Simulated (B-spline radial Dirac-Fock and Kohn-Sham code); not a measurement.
# EELS cross sections of the Fl O7 edge

System: neutral flerovium in the configuration [Rn] 5f14 6d10 7s2 7p2 (predicted ground configuration). Calculated with an atomic code on a B-spline grid, using the first Born approximation with generalised oscillator strengths from a Dirac-Hartree-Slater potential (longitudinal and transverse terms; continuum final states only, so no white lines or fine structure). The edge is taken at 105.6 eV (orbital energy of the model).

Partial cross sections σ(β, Δ) in barn, integrated over a window Δ above the edge and up to the collection semi-angle β, for parallel illumination:

```
E₀ (kV)  β (mrad)  Δ = 25 eV  Δ = 50 eV  Δ = 100 eV  Δ = 200 eV  Δ = 300 eV
     60        10       7540      40600      238000      272000      273000
     60        50      12900      61900      367000      439000      450000
     60       100      13200      62800      372000      449000      463000
     80         5       4780      26000      150000      170000      171000
     80        20       8910      45400      270000      314000      318000
     80        50      10600      51100      304000      365000      374000
    100         5       4480      24500      143000      163000      163000
    100        10       6150      33000      197000      226000      227000
    100        20       7980      40400      241000      282000      285000
    100        50       9120      44300      264000      317000      326000
    120        10          ?          ?           ?           ?           ?
    120       100       8200      39800      237000      286000      294000
    200         5       3740      20600      123000      141000      142000
    300        20       4980      24900      150000      179000      183000
```

Problem. Give the row for 120 kV and 10 mrad.

Solution. 5750 b for 25 eV, 30800 b for 50 eV, 184000 b for 100 eV, 212000 b for 200 eV, 213000 b for 300 eV.
